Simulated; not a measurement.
## Nudged elastic band run: ClF4H3W

input.yaml

```yaml
crystal:
  periodic: [false, false, false]
  atoms:
    - { symbol: W, position_ang: [0.066423, 0.052737, -0.383663] }
    - { symbol: H, position_ang: [1.54083, -0.180108, 0.364339] }
    - { symbol: F, position_ang: [1.15313, 0.173749, -1.883709] }
    - { symbol: F, position_ang: [0.460013, 1.846919, 0.001198] }
    - { symbol: F, position_ang: [-1.527737, 0.436573, 0.484432] }
    - { symbol: H, position_ang: [0.141772, -1.224957, 0.691042] }
    - { symbol: F, position_ang: [-0.786765, -1.249731, -1.397829] }
    - { symbol: Cl, position_ang: [0.699845, 0.881746, 2.974283] }
    - { symbol: H, position_ang: [0.733587, 1.977673, 2.294007] }
basis:
  gaussian: { orbitals: def2-SVP }
hamiltonian:
  xc: pbe0
  dispersion: d4
neb:
  order_check: false
  images: 9
  f_tol: 0.05
  max_iterations: 60
  final_atoms:
    - { symbol: W, position_ang: [0.2758055, 0.11757701, -0.48320801] }
    - { symbol: H, position_ang: [-0.27428409, 0.95829962, 3.00220294] }
    - { symbol: F, position_ang: [1.27426953, -1.08439824, -1.46896128] }
    - { symbol: F, position_ang: [-0.11111755, 1.91663188, -0.26849867] }
    - { symbol: F, position_ang: [-1.31154502, -0.18150031, 0.41653143] }
    - { symbol: H, position_ang: [0.61884974, -1.00213268, 0.7226552] }
    - { symbol: F, position_ang: [-0.76675341, 0.01897586, -2.0217483] }
    - { symbol: Cl, position_ang: [2.32006705, 0.80149079, 0.28707827] }
    - { symbol: H, position_ang: [0.45580625, 1.16965706, 2.95804843] }
  initial_path:
    images:
      - { positions_ang: [[0.066423, 0.052737, -0.383663], [1.54083, -0.180108, 0.364339], [1.15313, 0.173749, -1.883709], [0.460013, 1.846919, 0.001198], [-1.527737, 0.436573, 0.484432], [0.141772, -1.224957, 0.691042], [-0.786765, -1.249731, -1.397829], [0.699845, 0.881746, 2.974283], [0.733587, 1.977673, 2.294007]] }
      - { positions_ang: [[0.04221857, 0.03528351, -0.28880486], [1.34758129, -0.14792971, 0.7039971], [1.26123487, 0.17812588, -1.60075846], [0.31240913, 1.8377442, 0.03048908], [-1.58276013, 0.29631954, 0.51758795], [0.14403943, -1.32818951, 0.56035545], [-0.75279496, -1.00942816, -1.45262106], [0.8901553, 1.10918132, 2.46357011], [0.8190145, 1.74349392, 2.21028469]] }
      - { positions_ang: [[0.01801414, 0.01783002, -0.19394671], [1.15433258, -0.11575141, 1.04365519], [1.36933974, 0.18250275, -1.31780792], [0.16480526, 1.8285694, 0.05978016], [-1.63778327, 0.15606609, 0.55074389], [0.14630687, -1.43142202, 0.4296689], [-0.71882492, -0.76912533, -1.50741312], [1.0804656, 1.33661664, 1.95285721], [0.90444199, 1.50931485, 2.12656239]] }
      - { positions_ang: [[-0.00619029, 0.00037653, -0.09908857], [0.96108387, -0.08357312, 1.38331329], [1.47744462, 0.18687963, -1.03485737], [0.01720139, 1.81939461, 0.08907124], [-1.6928064, 0.01581263, 0.58389984], [0.1485743, -1.53465452, 0.29898236], [-0.68485488, -0.52882249, -1.56220519], [1.27077591, 1.56405197, 1.44214432], [0.98986949, 1.27513577, 2.04284008]] }
      - { positions_ang: [[-0.03039472, -0.01707696, -0.00423042], [0.76783516, -0.05139482, 1.72297139], [1.58554949, 0.1912565, -0.75190683], [-0.13040249, 1.81021981, 0.11836232], [-1.74782953, -0.12444083, 0.61705579], [0.15084173, -1.63788703, 0.16829581], [-0.65088483, -0.28851965, -1.61699725], [1.46108621, 1.79148729, 0.93143142], [1.07529698, 1.0409567, 1.95911777]] }
      - { positions_ang: [[-0.05459915, -0.03453046, 0.09062772], [0.57458646, -0.01921653, 2.06262949], [1.69365436, 0.19563338, -0.46895629], [-0.27800636, 1.80104501, 0.1476534], [-1.80285267, -0.26469429, 0.65021174], [0.15310917, -1.74111954, 0.03760926], [-0.61691479, -0.04821681, -1.67178931], [1.65139651, 2.01892261, 0.42071853], [1.16072448, 0.80677762, 1.87539547]] }
      - { positions_ang: [[0.01148178, -0.00410896, -0.02413942], [0.40481235, 0.1762867, 2.25054418], [1.60977739, -0.06037295, -0.66895729], [-0.2446286, 1.82416239, 0.06442298], [-1.70459114, -0.24805549, 0.60347568], [0.24625728, -1.59332217, 0.17461845], [-0.64688252, -0.03477828, -1.74178111], [1.78513062, 1.77543625, 0.39399048], [1.01974083, 0.87935351, 2.09192606]] }
      - { positions_ang: [[0.07756271, 0.02631253, -0.13890657], [0.23503824, 0.37178993, 2.43845887], [1.52590043, -0.31637927, -0.86895829], [-0.21125083, 1.84727976, -0.01880743], [-1.60632961, -0.2314167, 0.55673962], [0.33940539, -1.44552479, 0.31162763], [-0.67685024, -0.02133974, -1.81177291], [1.91886473, 1.53194988, 0.36726242], [0.87875719, 0.9519294, 2.30845665]] }
      - { positions_ang: [[0.14364364, 0.05673402, -0.25367371], [0.06526413, 0.56729316, 2.62637356], [1.44202346, -0.57238559, -1.06895929], [-0.17787307, 1.87039713, -0.10203785], [-1.50806808, -0.2147779, 0.51000355], [0.43255351, -1.29772742, 0.44863682], [-0.70681796, -0.00790121, -1.8817647], [2.05259883, 1.28846352, 0.34053437], [0.73777354, 1.02450529, 2.52498724]] }
      - { positions_ang: [[0.20972457, 0.08715552, -0.36844086], [-0.10450998, 0.76279639, 2.81428825], [1.3581465, -0.82839192, -1.26896028], [-0.14449531, 1.89351451, -0.18526826], [-1.40980655, -0.19813911, 0.46326749], [0.52570162, -1.14993005, 0.58564601], [-0.73678569, 0.00553732, -1.9517565], [2.18633294, 1.04497716, 0.31380632], [0.59678989, 1.09708117, 2.74151784]] }
      - { positions_ang: [[0.2758055, 0.11757701, -0.48320801], [-0.27428409, 0.95829962, 3.00220294], [1.27426953, -1.08439824, -1.46896128], [-0.11111755, 1.91663188, -0.26849867], [-1.31154502, -0.18150031, 0.41653143], [0.61884974, -1.00213268, 0.7226552], [-0.76675341, 0.01897586, -2.0217483], [2.32006705, 0.80149079, 0.28707827], [0.45580625, 1.16965706, 2.95804843]] }
```

Run as:

```bash
$ dft run input.yaml --threads 4 --pin off --max-ram 5120MiB --backend cpu --events-out ev --progress --plain --runs-dir out
```

Output, in part (warnings, iteration lines):

```
NEB end point (image 0): max|allowed force component| = 1.629e-2 eV/Å (the criterion of neb.relax_end_points is 1.000e-2)
NEB end point (image 10): max|allowed force component| = 2.237e-2 eV/Å (the criterion of neb.relax_end_points is 1.000e-2)
NEB iter   1: max|band force component| = 7.801e2 eV/Å  barrier→ = 212.9870 eV  barrier← = 213.3219 eV  Δτ_max = 0.2000 Å  (425 SCF iters)
NEB iter   2: max|band force component| = 2.400e2 eV/Å  barrier→ = 75.3703 eV  barrier← = 75.7053 eV  Δτ_max = 0.2000 Å  (404 SCF iters)
NEB iter   3: max|band force component| = 1.647e2 eV/Å  barrier→ = 49.0585 eV  barrier← = 49.3935 eV  Δτ_max = 0.2000 Å  (368 SCF iters)
NEB iter   4: max|band force component| = 7.727e1 eV/Å  barrier→ = 21.7679 eV  barrier← = 22.1029 eV  Δτ_max = 0.2000 Å  (362 SCF iters)
NEB iter   5: max|band force component| = 3.890e1 eV/Å  barrier→ = 10.3589 eV  barrier← = 10.6939 eV  Δτ_max = 0.2000 Å  (344 SCF iters)
NEB iter   6: max|band force component| = 2.492e1 eV/Å  barrier→ = 4.5085 eV  barrier← = 4.8435 eV  Δτ_max = 0.2000 Å  (348 SCF iters)
NEB iter   7: max|band force component| = 1.343e1 eV/Å  barrier→ = 1.8348 eV  barrier← = 2.1698 eV  Δτ_max = 0.2000 Å  (336 SCF iters)
NEB iter   8: max|band force component| = 6.423e0 eV/Å  barrier→ = 0.8757 eV  barrier← = 1.2107 eV  Δτ_max = 0.2000 Å  (334 SCF iters)
NEB iter   9: max|band force component| = 2.477e0 eV/Å  barrier→ = 0.6061 eV  barrier← = 0.9410 eV  Δτ_max = 0.2000 Å  (324 SCF iters)
NEB iter  10: max|band force component| = 1.778e0 eV/Å  barrier→ = 0.5818 eV  barrier← = 0.9167 eV  Δτ_max = 0.2000 Å  (326 SCF iters)
NEB iter  11: max|band force component| = 1.368e0 eV/Å  barrier→ = 0.5206 eV  barrier← = 0.8556 eV  Δτ_max = 0.2000 Å  (332 SCF iters)
NEB iter  12: max|band force component| = 9.842e-1 eV/Å  barrier→ = 0.5348 eV  barrier← = 0.8698 eV  Δτ_max = 0.2000 Å  (321 SCF iters)
NEB iter  13: max|band force component| = 1.538e0 eV/Å  barrier→ = 0.5651 eV  barrier← = 0.9001 eV  Δτ_max = 0.1018 Å  (333 SCF iters)
NEB iter  14: max|band force component| = 8.588e-1 eV/Å  barrier→ = 0.5727 eV  barrier← = 0.9077 eV  Δτ_max = 0.1016 Å  (325 SCF iters)
NEB iter  15: max|band force component| = 6.255e-1 eV/Å  barrier→ = 0.5691 eV  barrier← = 0.9041 eV  Δτ_max = 0.1020 Å  (318 SCF iters)
NEB iter  16: max|band force component| = 2.562e-1 eV/Å  barrier→ = 0.5583 eV  barrier← = 0.8933 eV  CI = image 2  Δτ_max = 0.1889 Å  (322 SCF iters)
NEB iter  17: max|band force component| = 3.392e-1 eV/Å  barrier→ = 0.5276 eV  barrier← = 0.8626 eV  CI = image 2  Δτ_max = 0.0995 Å  (320 SCF iters)
NEB iter  18: max|band force component| = 4.092e-1 eV/Å  barrier→ = 0.5176 eV  barrier← = 0.8526 eV  CI = image 8  Δτ_max = 0.1034 Å  (306 SCF iters)
NEB iter  19: max|band force component| = 4.732e-1 eV/Å  barrier→ = 0.6064 eV  barrier← = 0.9413 eV  CI = image 8  Δτ_max = 0.0507 Å  (314 SCF iters)
NEB iter  20: max|band force component| = 3.146e-1 eV/Å  barrier→ = 0.6362 eV  barrier← = 0.9712 eV  CI = image 8  Δτ_max = 0.0503 Å  (317 SCF iters)
NEB iter  21: max|band force component| = 1.857e-1 eV/Å  barrier→ = 0.6470 eV  barrier← = 0.9819 eV  CI = image 8  Δτ_max = 0.1008 Å  (316 SCF iters)
NEB iter  22: max|band force component| = 2.693e-1 eV/Å  barrier→ = 0.6335 eV  barrier← = 0.9685 eV  CI = image 8  Δτ_max = 0.0501 Å  (312 SCF iters)
NEB iter  23: max|band force component| = 2.963e-1 eV/Å  barrier→ = 0.6234 eV  barrier← = 0.9584 eV  CI = image 8  Δτ_max = 0.0502 Å  (323 SCF iters)
NEB iter  24: max|band force component| = 3.517e-1 eV/Å  barrier→ = 0.6148 eV  barrier← = 0.9498 eV  CI = image 8  Δτ_max = 0.0251 Å  (317 SCF iters)
NEB iter  25: max|band force component| = 2.227e-1 eV/Å  barrier→ = 0.6102 eV  barrier← = 0.9451 eV  CI = image 8  Δτ_max = 0.0251 Å  (325 SCF iters)
NEB iter  26: max|band force component| = 2.449e-1 eV/Å  barrier→ = 0.6069 eV  barrier← = 0.9419 eV  CI = image 8  Δτ_max = 0.0125 Å  (323 SCF iters)
NEB iter  27: max|band force component| = 6.958e-2 eV/Å  barrier→ = 0.6057 eV  barrier← = 0.9406 eV  CI = image 8  Δτ_max = 0.0251 Å  (331 SCF iters)
NEB iter  28: max|band force component| = 7.704e-2 eV/Å  barrier→ = 0.6039 eV  barrier← = 0.9389 eV  CI = image 8  Δτ_max = 0.0251 Å  (325 SCF iters)
NEB iter  29: max|band force component| = 8.049e-2 eV/Å  barrier→ = 0.6021 eV  barrier← = 0.9370 eV  CI = image 8  Δτ_max = 0.0502 Å  (328 SCF iters)
NEB iter  30: max|band force component| = 9.687e-2 eV/Å  barrier→ = 0.6005 eV  barrier← = 0.9355 eV  CI = image 8  Δτ_max = 0.0501 Å  (326 SCF iters)
NEB iter  31: max|band force component| = 1.126e-1 eV/Å  barrier→ = 0.5987 eV  barrier← = 0.9337 eV  CI = image 8  Δτ_max = 0.0501 Å  (326 SCF iters)
NEB iter  32: max|band force component| = 1.189e-1 eV/Å  barrier→ = 0.5955 eV  barrier← = 0.9304 eV  CI = image 8  Δτ_max = 0.0501 Å  (320 SCF iters)
NEB iter  33: max|band force component| = 1.187e-1 eV/Å  barrier→ = 0.5881 eV  barrier← = 0.9231 eV  CI = image 8  Δτ_max = 0.0251 Å  (321 SCF iters)
NEB iter  34: max|band force component| = 1.034e-1 eV/Å  barrier→ = 0.5829 eV  barrier← = 0.9179 eV  CI = image 8  Δτ_max = 0.0251 Å  (326 SCF iters)
NEB iter  35: max|band force component| = 1.111e-1 eV/Å  barrier→ = 0.5767 eV  barrier← = 0.9117 eV  CI = image 8  Δτ_max = 0.0251 Å  (317 SCF iters)
NEB iter  36: max|band force component| = 7.193e-1 eV/Å  barrier→ = 0.5698 eV  barrier← = 0.9047 eV  CI = image 8  Δτ_max = 0.0125 Å  (324 SCF iters)
NEB iter  37: max|band force component| = 1.399e-1 eV/Å  barrier→ = 0.5657 eV  barrier← = 0.9007 eV  CI = image 8  Δτ_max = 0.0251 Å  (318 SCF iters)
NEB iter  38: max|band force component| = 3.421e-1 eV/Å  barrier→ = 0.5571 eV  barrier← = 0.8921 eV  CI = image 8  Δτ_max = 0.0125 Å  (322 SCF iters)
NEB iter  39: max|band force component| = 1.691e-1 eV/Å  barrier→ = 0.5524 eV  barrier← = 0.8874 eV  CI = image 8  Δτ_max = 0.0251 Å  (312 SCF iters)
NEB iter  40: max|band force component| = 1.849e-1 eV/Å  barrier→ = 0.5422 eV  barrier← = 0.8772 eV  CI = image 8  Δτ_max = 0.0501 Å  (319 SCF iters)
NEB iter  41: max|band force component| = 2.203e-1 eV/Å  barrier→ = 0.5192 eV  barrier← = 0.8542 eV  CI = image 8  Δτ_max = 0.0501 Å  (323 SCF iters)
NEB iter  42: max|band force component| = 2.541e-1 eV/Å  barrier→ = 0.4939 eV  barrier← = 0.8288 eV  CI = image 8  Δτ_max = 0.1003 Å  (327 SCF iters)
NEB iter  43: max|band force component| = 2.955e-1 eV/Å  barrier→ = 0.4377 eV  barrier← = 0.7726 eV  CI = image 8  Δτ_max = 0.1995 Å  (312 SCF iters)
NEB iter  44: max|band force component| = 3.330e-1 eV/Å  barrier→ = 0.3213 eV  barrier← = 0.6562 eV  CI = image 8  Δτ_max = 0.2000 Å  (311 SCF iters)
NEB iter  45: max|band force component| = 4.681e-1 eV/Å  barrier→ = 0.3114 eV  barrier← = 0.6464 eV  CI = image 2  Δτ_max = 0.1003 Å  (325 SCF iters)
NEB iter  46: max|band force component| = 5.057e-1 eV/Å  barrier→ = 0.3898 eV  barrier← = 0.7248 eV  CI = image 2  Δτ_max = 0.2000 Å  (310 SCF iters)
NEB iter  47: max|band force component| = 7.605e-1 eV/Å  barrier→ = 0.4856 eV  barrier← = 0.8206 eV  CI = image 2  Δτ_max = 0.2000 Å  (333 SCF iters)
NEB iter  48: max|band force component| = 8.510e-1 eV/Å  barrier→ = 0.4821 eV  barrier← = 0.8171 eV  CI = image 2  Δτ_max = 0.2000 Å  (314 SCF iters)
NEB iter  49: max|band force component| = 8.002e-1 eV/Å  barrier→ = 0.4777 eV  barrier← = 0.8127 eV  CI = image 2  Δτ_max = 0.2000 Å  (309 SCF iters)
NEB iter  50: max|band force component| = 1.506e0 eV/Å  barrier→ = 0.5778 eV  barrier← = 0.9128 eV  CI = image 5  Δτ_max = 0.1007 Å  (335 SCF iters)
NEB iter  51: max|band force component| = 9.712e-1 eV/Å  barrier→ = 0.4649 eV  barrier← = 0.7999 eV  CI = image 2  Δτ_max = 0.2000 Å  (319 SCF iters)
NEB iter  52: max|band force component| = 1.057e0 eV/Å  barrier→ = 0.8068 eV  barrier← = 1.1418 eV  CI = image 5  Δτ_max = 0.2000 Å  (328 SCF iters)
NEB iter  53: max|band force component| = 1.067e0 eV/Å  barrier→ = 0.7374 eV  barrier← = 1.0724 eV  CI = image 5  Δτ_max = 0.2000 Å  (326 SCF iters)
NEB iter  54: max|band force component| = 1.712e0 eV/Å  barrier→ = 0.4099 eV  barrier← = 0.7449 eV  CI = image 2  Δτ_max = 0.2000 Å  (329 SCF iters)
NEB iter  55: max|band force component| = 1.039e0 eV/Å  barrier→ = 0.6514 eV  barrier← = 0.9864 eV  CI = image 5  Δτ_max = 0.1968 Å  (318 SCF iters)
NEB iter  56: max|band force component| = 1.423e0 eV/Å  barrier→ = 0.4229 eV  barrier← = 0.7579 eV  CI = image 2  Δτ_max = 0.2000 Å  (332 SCF iters)
NEB iter  57: max|band force component| = 5.969e-1 eV/Å  barrier→ = 0.5254 eV  barrier← = 0.8604 eV  CI = image 5  Δτ_max = 0.1958 Å  (319 SCF iters)
NEB iter  58: max|band force component| = 9.836e-1 eV/Å  barrier→ = 0.4116 eV  barrier← = 0.7465 eV  CI = image 2  Δτ_max = 0.2000 Å  (327 SCF iters)
NEB iter  59: max|band force component| = 1.012e0 eV/Å  barrier→ = 0.4748 eV  barrier← = 0.8098 eV  CI = image 2  Δτ_max = 0.1017 Å  (327 SCF iters)
NEB iter  60: max|band force component| = 8.241e-1 eV/Å  barrier→ = 0.4723 eV  barrier← = 0.8073 eV  CI = image 2  Δτ_max = 0.0992 Å  (318 SCF iters)
Error: NEB band did not converge after 60 iterations: max|band force component| = 8.24e-1 eV/Å (threshold 5.0e-2); raise `neb.max_iterations` in a new run, which can start from the last band evaluated (`neb.initial_path`, with `crystal.atoms` and `neb.final_atoms` set to its first and last images), …
```

The run ended unconverged. The band didn't meet its force threshold, so its energies are provisional: the largest band force was still 0.82 eV/Å, and over the last iterations the top moved between 0.41 and 0.47 eV. The orbitals stay closed-shell, which can raise the energy where a bond breaks towards radicals; this wasn't checked here.

Final band (atoms are numbered from 1 in the order of the input):

```json
{"image": "0", "path coordinate (Å)": "0.00", "energy (kJ/mol)": "0.0", "W1–H2 (Å)": "1.67", "Cl8–H9 (Å)": "1.29", "W1–Cl8 (Å)": "3.52"}
{"image": "1", "path coordinate (Å)": "1.11", "energy (kJ/mol)": "12.2", "W1–H2 (Å)": "1.67", "Cl8–H9 (Å)": "1.29", "W1–Cl8 (Å)": "3.72"}
{"image": "2", "path coordinate (Å)": "2.23", "energy (kJ/mol)": "45.6", "W1–H2 (Å)": "1.66", "Cl8–H9 (Å)": "1.29", "W1–Cl8 (Å)": "3.59"}
{"image": "3", "path coordinate (Å)": "3.71", "energy (kJ/mol)": "6.3", "W1–H2 (Å)": "1.69", "Cl8–H9 (Å)": "1.29", "W1–Cl8 (Å)": "2.88"}
{"image": "4", "path coordinate (Å)": "5.19", "energy (kJ/mol)": "9.6", "W1–H2 (Å)": "1.70", "Cl8–H9 (Å)": "1.29", "W1–Cl8 (Å)": "2.73"}
{"image": "5", "path coordinate (Å)": "6.67", "energy (kJ/mol)": "26.4", "W1–H2 (Å)": "1.80", "Cl8–H9 (Å)": "1.59", "W1–Cl8 (Å)": "2.51"}
{"image": "6", "path coordinate (Å)": "8.23", "energy (kJ/mol)": "-22.7", "W1–H2 (Å)": "2.93", "Cl8–H9 (Å)": "2.81", "W1–Cl8 (Å)": "2.31"}
{"image": "7", "path coordinate (Å)": "9.79", "energy (kJ/mol)": "-28.4", "W1–H2 (Å)": "3.88", "Cl8–H9 (Å)": "3.49", "W1–Cl8 (Å)": "2.29"}
{"image": "8", "path coordinate (Å)": "11.35", "energy (kJ/mol)": "-23.9", "W1–H2 (Å)": "4.06", "Cl8–H9 (Å)": "3.63", "W1–Cl8 (Å)": "2.28"}
{"image": "9", "path coordinate (Å)": "12.91", "energy (kJ/mol)": "-24.0", "W1–H2 (Å)": "4.13", "Cl8–H9 (Å)": "3.57", "W1–Cl8 (Å)": "2.28"}
{"image": "10", "path coordinate (Å)": "14.47", "energy (kJ/mol)": "-32.3", "W1–H2 (Å)": "3.63", "Cl8–H9 (Å)": "3.28", "W1–Cl8 (Å)": "2.29"}
```

Time of the run: 17 min on 4 threads of AMD EPYC 7R13 Processor (Zen 3), on a shared host, peak memory 0.36 GiB.
